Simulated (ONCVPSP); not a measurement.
# Configuration tests for tungsten (W) (ONCV)

```
Element                 : tungsten (W)
Generator               : ONCVPSP 4.0.1
Type                    : optimised norm-conserving Vanderbilt (ONCV)
Functional              : PBE
Relativity              : scalar-relativistic
Frozen core             : [Kr] 4d10 4f14
Valence charge          : 14
Reference configuration : 5s2 5p6 5d4 6s2
Partial waves           : 5s+6s: rc 1.85 bohr, ncon 4, nbas 8, qcut 7.2 1/bohr, 3 projectors, debl 2 Ha; 5p: rc 1.30 bohr, ncon 4, nbas 8, qcut 5.8 1/bohr, 1 projector; 5d: rc 2.80 bohr, ncon 3, nbas 8, qcut 4.5 1/bohr, 3 projectors, debl 1.6 Ha
Local potential         : polynomial inside 0.85 bohr (lpopt 5, dvloc0 0 Ha)
Core correction         : Teter function, fcfact 3.5, rcfact 1.2
```

Energies are relative to the spin-unpolarised reference configuration 5s2 5p6 5d4 6s2; without spin polarisation the order of configurations can differ from experiment. Not all tests gave a result: 1 of 4 tests not solved or not reliable.

```csv
valence configuration,charge,ΔE all-electron (eV),error AE − PS (meV)
5s2 5p6 5d4 6s1,+1,8.883,-1.6
5s2 5p6 5d4 6s0,+2,24.563,-13
5s2 5p6 5d3 6s0,+3,49.946,+17
```

Note: ghosts flagged at negative energy: s at -70.2 eV, p at -26.7 eV; GHOST(+) flagged for d at 150.6 eV. A true bound ghost makes a file unfit for plane-wave use.

The ONCVPSP run behind this took 8.2 s of wall time on one thread (processor not recorded).
